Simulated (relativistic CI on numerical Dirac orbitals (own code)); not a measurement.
These numbers are calculated, not measured: Dirac-Coulomb-Breit CI, KLI orbitals optimised for each configuration, model QED (radiative potential, 1s self-energy scaled to tabulated hydrogen-like ionisation energies up to Z = 110 and extrapolated), unscaled Slater integrals (own radial code, finite nucleus).

Configuration list (outside the closed core 1s2): 2s²2p², 2s2p³, 2p⁴, 2s²2p3s, 2s²2p3p, 2s²2p3d, 2p³3s, 2s2p²3s, 2p³3p, 2p³3d, 2s²2p4s, 2s2p²3p, 2s²2p4p, 2s²3s², 2s²2p4d, 2s²2p4f, 2s2p²3d, 2s²3s3p, 2s²3s3d, 2s²2p5s, 2s²3p², 2s²2p5p, 2s²2p5d, 2s²2p5f, 2s²2p5g, 2s²3p3d, 2s²3d², 2s2p3s², 2s2p²4s, 2s2p3s3p, 2s2p²4p, 2s2p²4d, 2s2p²4f, 2s2p3s3d, 2s2p3p², 2s2p3p3d. Levels of other configurations are missing.

At this charge energies of transitions that change n are usually good to better than 1 %, and those within a shell (Δn = 0) to a few per cent.

Outline of the computed level scheme of Fl CIX. Lowest level of each configuration: 2s²2p² ³P0 at 0.0 eV; 2s2p³ ³P°2 at 12971.8 eV; 2p⁴ ³P2 at 26207.4 eV; 2s²2p3s ³P°0 at 32224.8 eV; 2s²2p3p ³D1 at 32359.1 eV; 2s2p²3s ⁵P1 at 32736.3 eV; 2s2p²3p ³P°1 at 32897.4 eV; 2s²2p3d ³F°2 at 36191.1 eV; 2s2p²3d ³D2 at 36709.2 eV.

Some strong electric-dipole decays among the lowest 39 levels: 2s²2p3d ³D°1 → 2s²2p² ³P0 (1.4e+16 s⁻¹); 2s2p²3d ³D3 → 2s2p³ ³P°2 (9.1e+15 s⁻¹); 2s²2p3d ³F°3 → 2s²2p² ¹D2 (9.1e+15 s⁻¹); 2s²2p3d ³P°2 → 2s²2p² ³P1 (8.3e+15 s⁻¹); 2s2p²3d ³D2 → 2s2p³ ¹P°1 (8.2e+15 s⁻¹); 2s2p²3p ³P°1 → 2s²2p² ³P0 (4.4e+15 s⁻¹); 2s²2p3s ³P°0 → 2s²2p² ³P1 (2.5e+15 s⁻¹); 2p⁴ ¹S0 → 2s2p³ ¹P°1 (2.4e+15 s⁻¹).

LS names give the leading component of a level, which can be under half, so a name can repeat, a term be missing and a line seem to break the LS rules.

Cost: the run behind this took 3.3 s of wall time on one thread (processor not recorded).
